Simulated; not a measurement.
`CC1=CC(C(F)(F)F)=[O+][In-]([CH3])([CH3])[O]1` + `[OH][Ti]([OH])([OH])[Cl]` → `CC1=CC(C(F)(F)F)=[O+][Ti-]([OH])([OH])([Cl])[O]1` + `[CH3][In]([CH3])[OH]`  (substitution at a C–O bond)

Program: an electronic-structure code. Geometries: PBE0-D4/def2-TZVP. ΔE: electronic, gas phase. CCSD(T)/CBS is the MP2 limit (def2-TZVPP, def2-QZVPP) plus CCSD(T) − MP2 in def2-TZVPP, frozen cores. Elements past krypton have def2 core potentials. For In, Ti outer-core shells are correlated without core-valence functions, which leaves a few kJ/mol of doubt a bond. Scalar relativity is left out up to krypton. One conformer a species, not always the lowest.

| species | CCSD(T)/CBS(def2) energy (Eh) |
| --- | --- |
| `CC1=CC(C(F)(F)F)=[O+][In-]([CH3])([CH3])[O]1` | -911.97898 |
| `[OH][Ti]([OH])([OH])[Cl]` | -1536.25836 |
| `CC1=CC(C(F)(F)F)=[O+][Ti-]([OH])([OH])([Cl])[O]1` | -2102.88560 |
| `[CH3][In]([CH3])[OH]` | -345.32678 |

(1) Work out ΔE.

Largest T1 diagnostic among the species: 0.024, so the coupled-cluster value is less sure than usual.

## Answers

(1) ΔE = (-2102.88560) + (-345.32678) − (-911.97898) − (-1536.25836) = 0.02496 Eh = +65.5 kJ/mol.

From r2SCAN to r2SCAN0 (25 % exact exchange), in def2-TZVPP and without D4, ΔE moves by +5.7 kJ/mol. In def2-TZVPP, CCSD(T) changes the Hartree–Fock value by −19.9 kJ/mol (the triples alone add −6.3 kJ/mol) and MP2 changes it by −13.9 kJ/mol. At CCSD(T), def2-SVP lies +8.2 kJ/mol from the extrapolated value and def2-TZVPP +0.7 kJ/mol.

Wall-clock times of runs on species here (8 to 23 atoms): PBE0-D4/def2-TZVPP single point (4 runs), 2.1 to 3.7 s each on 4 to 11 threads, plus one NVIDIA H100 GPU for 2 of the runs; PBE0-D4/def2-TZVP vibrational analysis (2 runs), 97 s to 2.2 min each on 4 threads. They ran on AMD EPYC 7R13 or Arm Neoverse V1 (where recorded). Some hosts were shared, so the times are rough. The program was a development build.
